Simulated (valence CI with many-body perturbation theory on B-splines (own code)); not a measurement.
Questions on Mt XCVII

Computed by valence CI with perturbative core correlation (CI+MBPT): three valence electrons over a frozen Dirac-Fock core [Ne], radial functions for each j: 9 s, 9 p, 8 d, 6 f, 3 g, 1 h, with the one-electron correlation potential Σ1, the two-electron term Σ2, the three-electron term Σ3, Breit, model QED; selected CI, second order for the rest, scaled by the run's own slope (own B-spline code, finite nucleus).

No measured spectrum was set against this ion. As an estimate, large intervals hold to a few tenths of a per cent, small ones and those within an open d or f shell to about a per cent.

Levels are named by their leading jj configuration (3d3/2^4 stands for four electrons in 3d with j = 3/2), which in mixed levels can hold well under half, so a name can repeat and another be missing.

Rates and lifetimes use the calculated energies. Strong lines usually hold to 10 to 20 %, long lifetimes can be off by a factor of two.

(1) What is the ground level?

(2) What is the ionisation energy?

(3) What are the static dipole polarisabilities of the lowest levels?

(4) Among levels below 450.68 Ry, which E1 lines absorb most strongly from the ground level?

(5) Where does the other parity begin?

Answers

(1) (3s^2 3p1/2) J=1/2, composition 100 % 3s2.3p 2P°, g = 0.616.

(2) 18167 eV; NIST lists 18200 ± 400 eV (theoretical).

(3) (3s^2 3p1/2) J=1/2 0.000314 bohr³, of which the core gives 7.10e-06.

(4) to (3s^2 3d3/2) J=3/2 at 0.4144 nm, f = 1.07; to (3s 3p1/2 3p3/2) J=1/2 at 0.4219 nm, f = 0.380; to (3s 3p1/2 3p3/2) J=3/2 at 0.4259 nm, f = 0.0806.

(5) At (3s 3p1/2^2) J=1/2, 23.50 Ry.

Timing: the run behind this took 17 s on one thread of Arm Neoverse V1. The host was shared with other jobs, which can slow a run.
